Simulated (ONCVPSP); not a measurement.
Building the ONCV potential for europium (LDA (Perdew-Wang 92), scalar-relativistic).

ONCVPSP 4.0.1 was run on this input:

```
# ATOM AND REFERENCE CONFIGURATION
# atsym  z   nc   nv     iexc    psfile
  Eu 63.00    9    5  -001012      upf
#
#   n    l    f
    1    0    2.00
    2    0    2.00
    2    1    6.00
    3    0    2.00
    3    1    6.00
    3    2   10.00
    4    0    2.00
    4    1    6.00
    4    2   10.00
    4    3    6.50
    5    0    2.00
    5    1    6.00
    5    2    0.50
    6    0    2.00
#
# PSEUDOPOTENTIAL AND OPTIMIZATION
# lmax
    3
#
#   l,   rc,      ep,       ncon, nbas, qcut
    0    2.55    0.00    4    7    5.10
    1    2.55    0.00    4    8    4.90
    2    3.95    0.00    3    7    3.50
    3    0.80    0.00    3    8   25.30
#
# LOCAL POTENTIAL
# lloc, lpopt,  rc(5),   dvloc0
    4    3    0.80    1.00
#
# VANDERBILT-KLEINMAN-BYLANDER PROJECTORs
# l, nproj, debl
    0    2    1.20
    1    1    3.40
    2    1    2.20
    3    3    1.60
#
# MODEL CORE CHARGE
# icmod, fcfact, rcfact
    3    4.50    1.70
#
# LOG DERIVATIVE ANALYSIS
# epsh1, epsh2, depsh
   -3.00    5.00    0.02
#
# OUTPUT GRID
# rlmax, drl
    6.00    0.01
#
# TEST CONFIGURATIONS
# ncnf
    4
# nvcnf
#   n    l    f
    5
    4    3    7.00
    5    0    2.00
    5    1    6.00
    5    2    0.00
    6    0    2.00
#
    5
    4    3    7.00
    5    0    2.00
    5    1    6.00
    5    2    0.00
    6    0    1.00
#
    5
    4    3    7.00
    5    0    2.00
    5    1    6.00
    5    2    0.00
    6    0    0.00
#
    5
    4    3    7.00
    5    0    2.00
    5    1    6.00
    5    2    0.50
    6    0    1.50
#
```

Command:

```bash
oncvpsp.x < Eu.dat > Eu.out
```

Resulting log (shortened: citation, most of the input echo, consistency checks and plot data are left out):

```
[... start of the log left out ...]

   3   2       -0.083036       -0.082827     11.80

   4   3       -0.206371       -0.159124    769.12

 Testing for highly-localized positive-energy ghosts
       l    <radius>/rc     E Basis Diag.   E Cutoff

       2        0.810870        1.721754     11.80  WARNING - GHOST(+)

Test configuration 0

   n   l     f        eae           eps        diff
   1   0  2.0000-1776.02463931
   2   0  2.0000 -291.78548872
   2   1  6.0000 -260.09405519
   3   0  2.0000  -64.29480521
   3   1  6.0000  -54.43257698
   3   2 10.0000  -41.21771069
   4   0  2.0000  -12.84405937
   4   1  6.0000   -9.59551831
   4   2 10.0000   -5.06876542
   4   3  6.5000   -0.20653209   -0.20637103    1.61D-04
   5   0  2.0000   -1.71144132   -1.71144050    8.21D-07
   5   1  6.0000   -0.93029110   -0.93029129   -1.86D-07
   5   2  0.5000   -0.08302824   -0.08303647   -8.23D-06
   6   0  2.0000   -0.14730852   -0.14730798    5.33D-07

    Total energies and differences
      AE_ref= -1.08366390D+04  AE_tst= -1.08366390D+04  dif=  0.00D+00
      PS_ref= -9.76898828D+01  PS_tst= -9.76898828D+01  dif= -2.96D-12
      PSP excitation error=  2.96D-12

Test configuration 1

sratom123: lschfb convergence ERROR n,l,iter=   4   3   4
```

The run stopped because the all-electron bound-state solver failed for one shell.

The run took about 3.7 s on one core of a shared server CPU.
